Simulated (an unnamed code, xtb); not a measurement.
# Isomers of C5H6BrClO in order of energy

7 gas-phase structures of C5H6BrClO, from a drawn sample of its isomers (lower ones may exist). Each was relaxed with GFN2-xTB; where two conformers were screened, the lower at r2SCAN-D4/def2-SVP is listed:

A. `C[C@H](CBr)C(Cl)=C=O`, a singlet
B. `C[C@H](Br)/C(Cl)=C\C=O`, a singlet
C. `C[C@@H]1CC(Cl)=C(Br)O1`, a singlet
D. `ClC1=COC[C@H](Br)C1`, a singlet
E. `O=C1CC[C@](Cl)(Br)C1`, a singlet
F. `CC/C(C=O)=C(\Cl)Br`, a singlet
G. `O[C@@H]1CC/C1=C(/Cl)Br`, a singlet

**Question.** Which do you expect lowest at r2SCAN-D4/def2-SVP, and how would the others follow?

**Answer.** Calculated order at r2SCAN-D4/def2-SVP: E (0.0), D (17.1), B (18.8), C (21.7), F (21.8), A (27.0), G (40.2) kcal/mol. Less than 1 kcal/mol parts C and F, so the order within that pair means little.

Energies above the lowest of each column, in kcal/mol; the last columns are at B3LYP-D3(BJ)/def2-SVP geometries and were run for some of them only (a dash: not run or not comparable):

```csv
structure,GFN2-xTB,HF/STO-3G,r2SCAN-D4/def2-SVP,B3LYP-D3(BJ)/def2-SVP,CCSD(T)/def2-SVP + ΔMP2/def2-TZVPP
E,0.0,0.0,0.0,0.0,0.0
D,7.6,14.0,17.1,15.8,17.2
B,27.6,48.1,18.8,15.3,18.7
C,7.6,7.7,21.7,–,–
F,29.3,44.8,21.8,–,–
A,25.5,47.9,27.0,–,–
G,28.1,42.7,40.2,–,–
```

Every level run on E puts it lowest or level with the lowest. Some further structures that were screened fall inside this span and aren't listed. Flexible structures stand in one conformer each, not always the lowest. Frequencies (GFN2-xTB) were run for B, D, E alone. ΔMP2 is the change of the MP2 energy from the smaller to the larger basis.

Over these structures GFN2-xTB departs from r2SCAN-D4/def2-SVP by 7.6 kcal/mol on average once a common shift is removed. The r2SCAN-D4/def2-SVP energy: about 2.2 s on a shared host (unnamed code).

Hardware used for the timed runs behind this: 4 threads of Arm Neoverse V2. The machines were shared, and the unnamed code was a development build.
